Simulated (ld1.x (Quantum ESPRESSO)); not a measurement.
**Pseudopotential generation for iridium (Ir): TM, PBE, fully relativistic.**

Ir (Z = 77), norm-conserving Troullier–Martins (Kleinman–Bylander form), made with ld1.x (Quantum ESPRESSO) 7.5 (PBE, fully relativistic). Core [Kr] 4d10 4f14 5s2, reference 5p6 5d7 6s2 6p0. Waves: 6s (bound): rc 1.80 bohr; 5p (bound): rc 1.05 bohr; 5d (bound): rc 2.15 bohr. Local part: all-electron potential smoothed inside 0.95 bohr (lloc = -1). Core correction: none.

Open shells are filled in proportion to 2j + 1 (rel_dist='average').

All-electron outer shells of the reference configuration (PBE, scalar-relativistic, ld1.x):

```csv
shell,level (eV),outermost node (bohr),outermost maximum (bohr)
5s,-97.99,0.50,0.89
4f,-62.19,–,0.39
5p,-54.70,0.54,1.01
5d,-7.15,0.59,1.29
6s,-6.33,1.17,2.38
6p,-1.22,1.39,3.47
```

(1) Estimate the cutoffs (Ry, on a coarse ladder) from which the occupation-weighted sum of valence levels, in a spherical-Bessel basis at the reference potential, stays within 10 and 1 mRy of its value at 400 Ry.

(2) What does a ghost test show?

(3) Which valence shell sets the plane-wave cutoff?

(4) Tests: 5p6 5d7 6s1 6p0; 5p6 5d7 6s0 6p0; 5p6 5d6 6s0 6p0; 5p6 5d7 6s0 6p2; 5p6 5d7 6s1 6p1; 5p6 5d5 6s0 6p0; 5p6 5d7.5 6s1.5 6p0. Which has the largest error in its energy relative to the reference configuration, and how large is it?

## Answers

(1) 140 Ry and 200 Ry.

(2) Ghost states, extra bound levels that the all-electron valence spectrum of the same l lacks: s at -304.7 eV, s at -42.2 eV. A true bound ghost makes a file unfit for plane-wave use.

(3) 5p: its level needs 160 Ry to come within 1 mRy, against 60 Ry for 6s.

(4) 5p6 5d7 6s0 6p2, with +273 meV (all-electron minus pseudo) on +10.89 eV.

Timing: the calculation behind this took 2 s on one thread (processor not recorded).
